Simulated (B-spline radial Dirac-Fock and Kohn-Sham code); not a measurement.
These are calculated numbers from an atomic code on a B-spline grid; the model is ΔSCF Dirac-Fock with Breit, self-energy and vacuum polarisation, finite nucleus, configuration average. Free neutral atoms.

Question: Order these X-ray lines by photon energy, lowest first.
A. Sb Lβ2
B. Pr Lγ1
C. Sc Kα2
D. V Kα1
E. Ti Kβ3
F. U Mα1

Answer: F (3173.6 eV), C (4085.0 eV), A (4102.6 eV), E (4930.7 eV), D (4950.7 eV), B (6321.8 eV).
